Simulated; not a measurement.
Reactions of `BN([SiH2][SiH3])[SiH2]Cl`.

Computed with an electronic-structure code on PBE0-D4/def2-TZVP structures; ΔE is electronic, products minus reactants. CBS: MP2 limit from def2 TZ/QZ plus the TZ coupled-cluster correction, frozen cores. This one scheme is used for every species. Double bonds are as drawn, so ΔE can hold a change between cis and trans. Each species was taken in one conformer, which may not be the lowest.

Order these by ΔE at CCSD(T)/CBS, lowest first. (An estimate is asked.)
A. `BN([SiH2][SiH3])[SiH2]Cl` + `BNC=C` → `BN(C=C)[SiH2][SiH3]` + `BN[SiH2]Cl`
B. `BN([SiH2][SiH3])[SiH2]Cl` + `N=CO` → `O/C=N/[SiH2]Cl` + `BN[SiH2][SiH3]`
C. `BN([SiH2][SiH3])[SiH2]Cl` + H₂ → `[SiH3][SiH3]` + `BN[SiH2]Cl`
D. `BN([SiH2][SiH3])[SiH2]Cl` + `C[SiH2]N` → `N[SiH2]C[SiH2]Cl` + `BN[SiH2][SiH3]`
E. `BN([SiH2][SiH3])[SiH2]Cl` + `N=CS` → `[SiH3]/N=C\S` + `BN([SiH3])[SiH2]Cl`
F. `BN([SiH2][SiH3])[SiH2]Cl` + `O[SiH](Cl)Cl` → `Cl[SiH2]O[SiH](Cl)Cl` + `BN[SiH2][SiH3]`

F (-58.8 kJ/mol), E (-37.5 kJ/mol), B (-6.6 kJ/mol), A (+10.0 kJ/mol), C (+19.6 kJ/mol), D (+44.4 kJ/mol).

Largest T1 diagnostic: 0.015, for `[SiH3]/N=C\S`.

Wall-clock times of runs on species here: PBE0-D4/def2-TZVP vibrational analysis (10 runs), 0.15 s to 2.8 min each. They ran on 2 to 4 threads of AMD EPYC 7R43 or Arm Neoverse V2 (where recorded), plus one NVIDIA H100 GPU for one of the runs. Some shared hosts and GPUs; development build.
